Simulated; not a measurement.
Calculated with an electronic-structure code (gas phase, PBE0-D4/def2-TZVP geometries, no zero-point term in ΔE). CCSD(T)/CBS adds triple-zeta CCSD(T) − MP2 to the extrapolated MP2 energy (def2 sets, frozen cores). This one scheme is used for every species. Each species was taken in one conformer, which may not be the lowest.

Reaction (redistribution): `C=C[SiH2]O[SiH2]F` + `[OH][Al]([F])[SiH3]` → `O[SiH2]O[SiH2]F` + `C=[CH][Al]([F])[SiH3]`

| level | ΔE (kJ/mol) |
| --- | --- |
| HF/def2-TZVPP | 24.5 |
| SCS-MP2/def2-TZVPP | 30.1 |
| CCSD/def2-TZVPP | 29.4 |
| HF/def2-QZVPP | 24.4 |

Question: What does CCSD(T)/CBS give? (Best estimate.)

Answer: the program gave: +30.1 kJ/mol. The listed levels differ from it by -5.6, 0.0, -0.7, -5.7 kJ/mol.

Largest T1 diagnostic among the species: 0.013.

In def2-TZVPP, CCSD(T) changes the Hartree–Fock value by +4.9 kJ/mol (the triples alone add −0.1 kJ/mol) and MP2 changes it by +6.2 kJ/mol.

CCSD(T)/CBS has its own doubt, a few kJ/mol and more with outer-core shells, so smaller differences from it don't rank the levels.

Wall time of a run on species here: CCSD(T)/def2-QZVPP single point, 3.9 min. It ran on one NVIDIA H100 GPU, with 3 threads (processor not recorded). Shared GPU; development build.
